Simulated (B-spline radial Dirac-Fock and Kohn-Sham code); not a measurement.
# Photoionisation of actinium ions at Mg Kα (1253.6 eV)

Calculated with a radial atomic solver, using independent-particle photoionisation in a Dirac-Hartree-Slater potential with a Latter tail, all multipoles, thresholds from Dirac-Fock ΔSCF. Cross sections in kb; a dash marks an empty subshell or a threshold above the photon energy.

```
 ion           configuration  total  4p3/2  5d3/2  6d3/2  6d5/2     7s
  Ac            [Rn] 6d1 7s2   1626    129   35.3  0.284  0.398  0.345
 Ac⁺                [Rn] 7s2   1626    129   35.3      –      –  0.436
Ac³⁺  [Xe] 4f14 5d10 6s2 6p6   1625    128   35.3      –      –      –
```
